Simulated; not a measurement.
Input for In(Cl)2(OH)(SH2) (Cl2H3InOS), SMILES S.[Cl][In]([Cl])[OH] (of its parts, which are bonded in the computed structure), neutral, multiplicity 1, B3LYP-D3(BJ)/def2-SVP.

Input:
```yaml
crystal:
  periodic: [false, false, false]
  atoms:
    - {symbol: In, position_ang: [0.14243778, 0.25467230, 0.04083404]}
    - {symbol: Cl, position_ang: [1.22884595, 0.34358120, -1.97899799]}
    - {symbol: Cl, position_ang: [1.12423940, -0.40029192, 2.01217325]}
    - {symbol: O, position_ang: [-1.38512971, 1.50968242, 0.23669147]}
    - {symbol: H, position_ang: [-1.13369044, 2.41858171, 0.38592009]}
    - {symbol: S, position_ang: [-1.87535415, -1.52757516, -0.29419052]}
    - {symbol: H, position_ang: [-2.33117415, -1.03101280, 0.85465773]}
    - {symbol: H, position_ang: [-2.43033349, -0.53868578, -0.99190840]}
basis:
  gaussian:
    orbitals: def2-SVP
hamiltonian:
  xc: b3lyp
  dispersion: d3bj
relax: {f_tol: 0.002, max_steps: 200}
```

It prints:

```
WARN dft: RAYON_NUM_THREADS=1 ignored (pool sized by the plan → 1); use --threads N
Functional definition: B3LYP
integrals: 0.06 GiB planned
1177 factors; integrals over basis functions are off by at most 2.5e-4 eV
mean field: 0.61 GiB planned
mean field evaluation 1: about -43136.9580 eV, gradient 6.0e1 eV
mean field evaluation 2: about -43094.5951 eV, gradient 1.5e2 eV
mean field evaluation 4: about -43143.5398 eV, gradient 9.9e0 eV
mean field evaluation 8: about -43143.7853 eV, gradient 4.8e-1 eV
mean field evaluation 16: about -43143.7859 eV, gradient 6.0e-5 eV
mean field -43143.78587960 eV, -1585.5048871671 hartree, gradient 6.0e-5 eV, S^2 0.000000; 0 other end points of the search recorded, 0 dependent functions left out
the calculation of the forces begins
reference -43143.78616520 eV, -1585.5048976626 hartree; 41, 41 occupied and 68, 68 virtual orbitals, 1177 factors
relax step   1: F+E_penalty+E_count = -43144.23615665 eV  Δ(F+E_penalty+E_count) = +0.000e0 eV  max|allowed force component| = 8.710e-1 eV/Å  Δτ_max = 0.0000 Å  (25 SCF iters, accepted)
these checks for a lower state are left out or cut short: starts, cluster_reference, orbital_swaps, neighbouring_geometries, increment
integrals: 0.06 GiB planned
1177 factors; integrals over basis functions are off by at most 2.9e-4 eV
mean field: 0.61 GiB planned
[...]
relax step  15: F+E_penalty+E_count = -43144.42427512 eV  Δ(F+E_penalty+E_count) = -1.087e-3 eV  max|allowed force component| = 4.363e-2 eV/Å  Δτ_max = 0.0214 Å  (28 SCF iters, accepted)
these checks for a lower state are left out or cut short: starts, cluster_reference, orbital_swaps, neighbouring_geometries, increment
integrals: 0.06 GiB planned
1177 factors; integrals over basis functions are off by at most 3.8e-4 eV
mean field: 0.61 GiB planned
mean field -43143.98531306 eV, -1585.5122162113 hartree, gradient 7.3e-6 eV, S^2 0.000000; 0 other end points of the search recorded, 0 dependent functions left out
the calculation of the forces begins
reference -43143.98559446 eV, -1585.5122265526 hartree; 41, 41 occupied and 68, 68 virtual orbitals, 1177 factors
relax step  16: F+E_penalty+E_count = -43144.42456332 eV  Δ(F+E_penalty+E_count) = -2.882e-4 eV  max|allowed force component| = 3.651e-2 eV/Å  Δτ_max = 0.0350 Å  (28 SCF iters, accepted)
these checks for a lower state are left out or cut short: starts, cluster_reference, orbital_swaps, neighbouring_geometries, increment
integrals: 0.06 GiB planned
1177 factors; integrals over basis functions are off by at most 3.7e-4 eV
mean field: 0.61 GiB planned
mean field evaluation 128: about -43143.9854 eV, gradient 7.5e-6 eV
mean field -43143.98541669 eV, -1585.5122200197 hartree, gradient 7.5e-6 eV, S^2 0.000000; 0 other end points of the search recorded, 0 dependent functions left out
the calculation of the forces begins
reference -43143.98569812 eV, -1585.5122303622 hartree; 41, 41 occupied and 68, 68 virtual orbitals, 1177 factors
relax step  17: F+E_penalty+E_count = -43144.42495033 eV  Δ(F+E_penalty+E_count) = -3.870e-4 eV  max|allowed force component| = 4.205e-2 eV/Å  Δτ_max = 0.0156 Å  (28 SCF iters, accepted)
these checks for a lower state are left out or cut short: starts, cluster_reference, orbital_swaps, neighbouring_geometries, increment
integrals: 0.06 GiB planned
1177 factors; integrals over basis functions are off by at most 3.6e-4 eV
mean field: 0.61 GiB planned
mean field -43143.98548210 eV, -1585.5122224236 hartree, gradient 7.7e-6 eV, S^2 0.000000; 0 other end points of the search recorded, 0 dependent functions left out
the calculation of the forces begins
reference -43143.98576357 eV, -1585.5122327673 hartree; 41, 41 occupied and 68, 68 virtual orbitals, 1177 factors
relax step  18: F+E_penalty+E_count = -43144.42515016 eV  Δ(F+E_penalty+E_count) = -1.998e-4 eV  max|allowed force component| = 1.916e-2 eV/Å  Δτ_max = 0.0183 Å  (28 SCF iters, accepted)
these checks for a lower state are left out or cut short: starts, cluster_reference, orbital_swaps, neighbouring_geometries, increment
integrals: 0.06 GiB planned
1178 factors; integrals over basis functions are off by at most 3.5e-4 eV
mean field: 0.61 GiB planned
mean field -43143.98540661 eV, -1585.5122196494 hartree, gradient 7.9e-6 eV, S^2 0.000000; 0 other end points of the search recorded, 0 dependent functions left out
the calculation of the forces begins
reference -43143.98568820 eV, -1585.5122299976 hartree; 41, 41 occupied and 68, 68 virtual orbitals, 1178 factors
relax step  19: F+E_penalty+E_count = -43144.42523364 eV  Δ(F+E_penalty+E_count) = -8.348e-5 eV  max|allowed force component| = 1.270e-2 eV/Å  Δτ_max = 0.0147 Å  (28 SCF iters, accepted)
these checks for a lower state are left out or cut short: starts, cluster_reference, orbital_swaps, neighbouring_geometries, increment
integrals: 0.06 GiB planned
1178 factors; integrals over basis functions are off by at most 3.4e-4 eV
mean field: 0.61 GiB planned
mean field -43143.98537519 eV, -1585.5122184946 hartree, gradient 1.7e-5 eV, S^2 0.000000; 0 other end points of the search recorded, 0 dependent functions left out
the calculation of the forces begins
reference -43143.98565686 eV, -1585.5122288459 hartree; 41, 41 occupied and 68, 68 virtual orbitals, 1178 factors
relax step  20: F+E_penalty+E_count = -43144.42526108 eV  Δ(F+E_penalty+E_count) = -2.743e-5 eV  max|allowed force component| = 8.795e-3 eV/Å  Δτ_max = 0.0072 Å  (23 SCF iters, accepted)
these checks for a lower state are left out or cut short: starts, cluster_reference, orbital_swaps, neighbouring_geometries, increment
integrals: 0.06 GiB planned
1178 factors; integrals over basis functions are off by at most 3.4e-4 eV
mean field: 0.61 GiB planned
mean field -43143.98544598 eV, -1585.5122210959 hartree, gradient 1.3e-5 eV, S^2 0.000000; 0 other end points of the search recorded, 0 dependent functions left out
the calculation of the forces begins
reference -43143.98572774 eV, -1585.5122314505 hartree; 41, 41 occupied and 68, 68 virtual orbitals, 1178 factors
relax step  21: F+E_penalty+E_count = -43144.42527504 eV  Δ(F+E_penalty+E_count) = -1.397e-5 eV  max|allowed force component| = 3.202e-3 eV/Å  Δτ_max = 0.0040 Å  (23 SCF iters, accepted)
these checks for a lower state are left out or cut short: starts, cluster_reference, orbital_swaps, neighbouring_geometries, increment
integrals: 0.06 GiB planned
1178 factors; integrals over basis functions are off by at most 3.4e-4 eV
mean field: 0.61 GiB planned
mean field evaluation 160: about -43143.9855 eV, gradient 1.3e-5 eV
mean field -43143.98549955 eV, -1585.5122230647 hartree, gradient 1.3e-5 eV, S^2 0.000000; 0 other end points of the search recorded, 0 dependent functions left out
the calculation of the forces begins
reference -43143.98578140 eV, -1585.5122334226 hartree; 41, 41 occupied and 68, 68 virtual orbitals, 1178 factors
relax step  22: F+E_penalty+E_count = -43144.42528237 eV  Δ(F+E_penalty+E_count) = -7.320e-6 eV  max|allowed force component| = 3.929e-3 eV/Å  Δτ_max = 0.0044 Å  (23 SCF iters, accepted)
these checks for a lower state are left out or cut short: starts, cluster_reference, orbital_swaps, neighbouring_geometries, increment
integrals: 0.06 GiB planned
1178 factors; integrals over basis functions are off by at most 3.5e-4 eV
mean field: 0.61 GiB planned
mean field -43143.98553004 eV, -1585.5122241852 hartree, gradient 1.0e-5 eV, S^2 0.000000; 0 other end points of the search recorded, 0 dependent functions left out
the calculation of the forces begins
reference -43143.98581196 eV, -1585.5122345457 hartree; 41, 41 occupied and 68, 68 virtual orbitals, 1178 factors
relax step  23: F+E_penalty+E_count = -43144.42528633 eV  Δ(F+E_penalty+E_count) = -3.963e-6 eV  max|allowed force component| = 5.193e-3 eV/Å  Δτ_max = 0.0045 Å  (23 SCF iters, accepted)
these checks for a lower state are left out or cut short: starts, cluster_reference, orbital_swaps, neighbouring_geometries, increment
integrals: 0.06 GiB planned
1178 factors; integrals over basis functions are off by at most 3.5e-4 eV
mean field: 0.61 GiB planned
mean field -43143.98554079 eV, -1585.5122245803 hartree, gradient 7.6e-6 eV, S^2 0.000000; 0 other end points of the search recorded, 0 dependent functions left out
the calculation of the forces begins
reference -43143.98582277 eV, -1585.5122349428 hartree; 41, 41 occupied and 68, 68 virtual orbitals, 1178 factors
relax step  24: F+E_penalty+E_count = -43144.42529000 eV  Δ(F+E_penalty+E_count) = -3.667e-6 eV  max|allowed force component| = 4.500e-3 eV/Å  Δτ_max = 0.0040 Å  (22 SCF iters, accepted)
these checks for a lower state are left out or cut short: starts, cluster_reference, orbital_swaps, neighbouring_geometries, increment
integrals: 0.06 GiB planned
1178 factors; integrals over basis functions are off by at most 3.5e-4 eV
mean field: 0.61 GiB planned
mean field -43143.98552016 eV, -1585.5122238223 hartree, gradient 8.3e-6 eV, S^2 0.000000; 0 other end points of the search recorded, 0 dependent functions left out
the calculation of the forces begins
reference -43143.98580220 eV, -1585.5122341870 hartree; 41, 41 occupied and 68, 68 virtual orbitals, 1178 factors
relax step  25: F+E_penalty+E_count = -43144.42529332 eV  Δ(F+E_penalty+E_count) = -3.325e-6 eV  max|allowed force component| = 2.063e-3 eV/Å  Δτ_max = 0.0043 Å  (23 SCF iters, accepted)
these checks for a lower state are left out or cut short: starts, cluster_reference, orbital_swaps, neighbouring_geometries, increment
integrals: 0.06 GiB planned
1178 factors; integrals over basis functions are off by at most 3.5e-4 eV
mean field: 0.61 GiB planned
mean field -43143.98550871 eV, -1585.5122234015 hartree, gradient 2.4e-5 eV, S^2 0.000000; 0 other end points of the search recorded, 0 dependent functions left out
the calculation of the forces begins
reference -43143.98579080 eV, -1585.5122337680 hartree; 41, 41 occupied and 68, 68 virtual orbitals, 1178 factors
relax step  26: F+E_penalty+E_count = -43144.42529444 eV  Δ(F+E_penalty+E_count) = -1.120e-6 eV  max|allowed force component| = 2.274e-3 eV/Å  Δτ_max = 0.0031 Å  (22 SCF iters, accepted)
these checks for a lower state are left out or cut short: starts, cluster_reference, orbital_swaps, neighbouring_geometries, increment
integrals: 0.06 GiB planned
1178 factors; integrals over basis functions are off by at most 3.5e-4 eV
mean field: 0.61 GiB planned
mean field -43143.98550578 eV, -1585.5122232939 hartree, gradient 1.6e-5 eV, S^2 0.000000; 0 other end points of the search recorded, 0 dependent functions left out
the calculation of the forces begins
reference -43143.98578788 eV, -1585.5122336606 hartree; 41, 41 occupied and 68, 68 virtual orbitals, 1178 factors
relax step  27: F+E_penalty+E_count = -43144.42529475 eV  Δ(F+E_penalty+E_count) = -3.068e-7 eV  max|allowed force component| = 7.892e-4 eV/Å  Δτ_max = 0.0006 Å  (19 SCF iters, accepted)
integrals: 0.06 GiB planned
1178 factors; integrals over basis functions are off by at most 3.5e-4 eV
mean field: 0.61 GiB planned
mean field evaluation 192: about -43088.9489 eV, gradient 1.5e2 eV
mean field -43143.98550578 eV, -1585.5122232939 hartree, gradient 1.6e-5 eV, S^2 0.000000; 1 other end points of the search recorded, 0 dependent functions left out
the calculation of the forces begins
reference -43143.98578788 eV, -1585.5122336606 hartree; 41, 41 occupied and 68, 68 virtual orbitals, 1178 factors
Total energy: -43144.42557684 eV, -1585.5283956069 hartree
Atom 0 at     0.126353     0.334329    -0.034001 Å, force     0.000572     0.000091     0.000234 eV/Å
Atom 1 at     1.574784     0.318110    -1.893551 Å, force    -0.000127    -0.000088     0.000159 eV/Å
Atom 2 at     0.893769    -0.559004     2.018813 Å, force    -0.000055     0.000065    -0.000205 eV/Å
Atom 3 at    -1.428168     1.630061     0.034737 Å, force    -0.000386     0.000266    -0.000082 eV/Å
Atom 4 at    -1.185113     2.565961     0.043120 Å, force     0.000030    -0.000481    -0.000070 eV/Å
Atom 5 at    -1.998463    -1.375587    -0.473284 Å, force    -0.000549     0.000439     0.000785 eV/Å
Atom 6 at    -2.016732    -1.702887     0.841604 Å, force     0.000166     0.000041    -0.000789 eV/Å
Atom 7 at    -2.626591    -0.182031    -0.272258 Å, force     0.000349    -0.000334    -0.000031 eV/Å
Dipole moment:    -0.689148    -0.027508     0.038646 e Å
```

Self-consistency was reached.
